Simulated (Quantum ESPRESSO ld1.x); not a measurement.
Input (ld1.x (Quantum ESPRESSO 7.5)):

```
 &input
    atom='Lr',
    iswitch=1,
    rel=1,
    lsd=1,
    dft='PW',
    config='[Kr] 5s0 4d0',
    verbosity='high',
    prefix='ld1',
    max_out_wfc=37,
    file_charge='ld1.rho',
 /
```

It prints (banner and zero overlaps left out):

```
     Program LD1 v.7.5 starts

     --------------------------- All-electron run ----------------------------

     scalar relativistic calculation

     atomic number is103.00
     dft =PW   lsd =1 sic =0 latt =0  beta=0.20 tr2=1.0E-14
     Exchange-correlation= PW
                           (   1   4   0   0   0   0   0)
     mesh =2155 r(mesh) =  99.21319 a.u. xmin = -8.00 dx = 0.00800
     1 Ry =  13.60569312 eV, c = 137.03599908

     n l     nl                  e(Ry)          e(Ha)          e(eV)
     1 0     1S 1( 1.00)  -11649.880525876   -5824.940262938-158504.6993546
     2 0     2S 1( 1.00)   -2530.353254452   -1265.176627226 -34427.2098728
     2 1     2P 1( 3.00)   -2063.172970141   -1031.586485071 -28070.8982914
     3 0     3S 1( 1.00)    -878.949904503    -439.474952251 -11958.7226711
     3 1     3P 1( 3.00)    -751.027109219    -375.513554610 -10218.2443751
     4 0     4S 1( 1.00)    -421.547632210    -210.773816105  -5735.4477206
     4 1     4P 1( 3.00)    -374.404760480    -187.202380240  -5094.0362749
     3 2     3D 1( 5.00)    -664.122356616    -332.061178308  -9035.8449802
     5 0     5S 1( 0.00)    -246.112764217    -123.056382109  -3348.5347436
     4 2     4D 1( 0.00)    -339.807833697    -169.903916849  -4623.3211061
     1 0     1S 2( 1.00)  -11649.880525876   -5824.940262938-158504.6993546
     2 0     2S 2( 1.00)   -2530.353254452   -1265.176627226 -34427.2098728
     2 1     2P 2( 3.00)   -2063.172970141   -1031.586485071 -28070.8982914
     3 0     3S 2( 1.00)    -878.949904503    -439.474952251 -11958.7226711
     3 1     3P 2( 3.00)    -751.027109219    -375.513554610 -10218.2443751
     4 0     4S 2( 1.00)    -421.547632210    -210.773816105  -5735.4477206
     4 1     4P 2( 3.00)    -374.404760480    -187.202380240  -5094.0362749
     3 2     3D 2( 5.00)    -664.122356616    -332.061178308  -9035.8449802
     5 0     5S 2( 0.00)    -246.112764217    -123.056382109  -3348.5347436
     4 2     4D 2( 0.00)    -339.807833697    -169.903916849  -4623.3211061

     final scf error:  2.2E-15 reached in  17 iterations

     Etot =  -67169.120875 Ry,  -33584.560437 Ha, -913882.445966 eV
     Total magnetization:    0.00 Bohr mag.

     Ekin =   86030.875184 Ry,   43015.437592 Ha, 1170509.686855 eV
     Encl = -163114.423823 Ry,  -81557.211912 Ha,-2219284.794475 eV
     Eh   =   10691.160446 Ry,    5345.580223 Ha,  145460.648159 eV
     Exc  =    -776.732682 Ry,    -388.366341 Ha,  -10567.986505 eV
```

Run on one thread of a shared host, so times are rough (Intel(R) Xeon(R) Processor @ 2.60GHz): 0.5 s of CPU time, 1.7 s wall, 17 iterations on 2155 mesh points.
